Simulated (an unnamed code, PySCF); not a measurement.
Reaction 2 R1 → P1, each structure at its B3LYP-D3(BJ)/def2-SVP stationary point, reached from a drawn start (curvature not checked).
R1, GaI3 (SMILES [I][Ga]([I])[I]) (charge 0, multiplicity 1):
```json
[
 {"atom": "Ga", "x (Å)": "-0.0001", "y (Å)": "0.0000", "z (Å)": "0.0000"},
 {"atom": "I", "x (Å)": "2.4958", "y (Å)": "-0.0098", "z (Å)": "-0.0091"},
 {"atom": "I", "x (Å)": "-1.2395", "y (Å)": "2.1665", "z (Å)": "-0.0017"},
 {"atom": "I", "x (Å)": "-1.2562", "y (Å)": "-2.1568", "z (Å)": "0.0109"}
]
```
P1, Ga2I6 (SMILES [I][Ga-]1([I])[I+][Ga-]([I])([I])[I+]1) (charge 0, multiplicity 1):
```xyz
8

Ga     1.84156    -0.00162     0.00098
Ga    -1.84147     0.00166    -0.00089
I      0.00178     1.99926     0.00434
I     -0.00174    -1.99925    -0.00271
I      3.05270    -0.00677     2.19704
I      3.05369     0.00150    -2.19448
I     -3.05544    -0.00121     2.19357
I     -3.05097     0.00643    -2.19785
```

P less R. No zero-point or thermal terms; no spin–orbit coupling.

Cores are frozen in the correlated methods. In cc and def2 sets filled d and f shells under p-block atoms count as core. CBS: X⁻³ extrapolation of the correlation energy, Hartree–Fock from the larger set.

Codes used: unnamed code; PySCF for the D3/D4 terms. Each number belongs to the level named beside it. Elements past Kr take the def2 small-core potentials, without spin–orbit coupling.

PBE/def2-TZVPP gives -14.10 kcal/mol for the reaction energy.

Problem. Predict the shift from PBE, with its sign, for: PBE-D3(BJ)/def2-TZVPP, r2SCAN/def2-TZVPP, B3LYP/def2-TZVPP, wB97M-V/def2-TZVPP, MP2/CBS(def2-TZVPP, def2-QZVPP), MP2/CBS(def2-TZVPP, def2-QZVPP) + ΔCCSD(T)/def2-SVP.

Solution. PBE-D3(BJ)/def2-TZVPP -6.40; r2SCAN/def2-TZVPP -3.39; B3LYP/def2-TZVPP 6.94; wB97M-V/def2-TZVPP -5.59; MP2/CBS(def2-TZVPP, def2-QZVPP) -9.29; MP2/CBS(def2-TZVPP, def2-QZVPP) + ΔCCSD(T)/def2-SVP -6.41 kcal/mol. 1 of 6 lie above PBE; the widest gap is to MP2/CBS(def2-TZVPP, def2-QZVPP).
